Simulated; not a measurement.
Reactions of `BB(F)BF`.

Computed with an electronic-structure code on PBE0-D4/def2-TZVP structures; ΔE is electronic, products minus reactants. CCSD(T)/CBS adds triple-zeta CCSD(T) − MP2 to the extrapolated MP2 energy (def2 sets, frozen cores). This one scheme is used for every species. Functionals use def2-TZVPP. B3LYP here is the variant with VWN-RPA as its local correlation; programs differ in this. For Br outer-core shells are correlated without core-valence functions, which leaves a few kJ/mol of doubt a bond. Scalar relativity is left out up to krypton. One conformer a species, not always the lowest. Close contacts that the SMILES don't draw, and that count in the energies: Br···B 2.32 Å in `BCBr`.

```tsv
reaction	MP2/CBS(def2) (kcal/mol)	B3LYP-D4 (kcal/mol)	PBE-D4 (kcal/mol)	CCSD/CBS(def2) (kcal/mol)	CCSD(T)/CBS(def2) (kcal/mol)
`BB(F)BF` + `BCBr` → `FBBr` + `BCB(B)F`	-47.2	-44.6	-42.7	-45.8	-45.2
`BB(F)BF` + `[CH2]1[NH][AlH]1` → `[BH2][Al]1[CH2][NH]1` + `FBBF`	-0.6	0.1	-0.5	-0.7	-0.8
`BB(F)BF` + `COC(N)O` → `BB(F)OC` + `NC(O)BF`	-48.9	-46.9	-45.6	-46.8	-47.1
`BB(F)BF` + `C=CC` → `BB(F)/C=C/C` + `BF`	-17.5	-15.2	-13.6	-15.3	-15.6
`BB(F)BF` + `N=C=N` → `BN=C=N` + `FBBF`	-35.5	-34.6	-32.5	-33.0	-33.1
`BB(F)BF` + `BCBF` → `FBBF` + `BCB(B)F`	0.3	0.9	1.5	0.5	0.5
`BB(F)BF` + CH₃OH → `BB(F)OC` + `BF`	-46.4	-44.3	-41.1	-44.5	-44.7
`BB(F)BF` + CH₄ → `BB(C)F` + `BF`	-11.7	-9.3	-7.9	-10.4	-10.3
```

Largest T1 diagnostic: 0.017, for `N=C=N`.

Wall-clock times of runs on species here (4 to 13 atoms): PBE-D4/def2-TZVPP single point (19 runs), 0.3 to 3.8 s each; PBE0-D4/def2-TZVP vibrational analysis (16 runs), 1.7 s to 3.6 min each. They ran on 2 to 4 threads of various AMD EPYC, Arm Neoverse and Intel Xeon processors (where recorded). Some hosts were shared with other jobs. The program was a development build.
